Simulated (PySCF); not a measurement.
## Finite-field polarisability of Cd(2+) (cadmium, charge +2)

[Kr] 4d10, closed-shell 1S. Computed with PySCF 2.14 in def2-TZVPPD with the def2 core potential (28 electrons) (6s4p3d2f1g, 56 functions), with a scalar-relativistic core potential. Frozen: 4s2 4p6. Energy changes in a uniform field (μhartree):

```csv
axis,F (au),HF,MP2,CCSD,CCSD(T)
x,0.0071,-100.095,-102.859,-102.035,-102.587
x,0.0142,-400.452,-411.523,-408.223,-410.434
```

Problem. Derive α along x at CCSD(T) from the two fields.

Solution. With ΔE = −αF²/2 − γF⁴/24, α = −(16 ΔE(F) − ΔE(2F))/(6F²) = 4.070 bohr³.

Problem. And the mean polarisability at each level?

Solution. HF 3.971, MP2 4.081, CCSD 4.048, CCSD(T) 4.070 bohr³.
